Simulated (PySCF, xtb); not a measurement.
Sb(Me)2(TeH) (C2H7SbTe), SMILES [Sb]([CH3])([CH3])[TeH].

Harmonic wavenumbers (cm⁻¹) from GFN2-xTB in xtb at its own minimum, in rising order: 53, 103, 123, 134, 145, 181, 210, 499, 507, 526, 739, 765, 775, 794, 1287, 1296, 1469, 1476, 1477, 1482, 1926, 3020, 3027, 3038, 3040, 3041, 3044.

Problem. What does PySCF with PBE0-D3(BJ)/def2-SVP give at its own minimum? (An estimate is asked for; the answer gives what the named calculation found.)

Solution. 63, 124, 126, 133, 148, 182, 192, 517, 518, 557, 725, 759, 783, 838, 1213, 1227, 1422, 1425, 1432, 1436, 2146, 3064, 3065, 3182, 3182, 3198, 3198. Paired by order, the mean absolute difference is 53 cm⁻¹ and the zero-point energies are 48.9 and 49.8 kcal/mol.
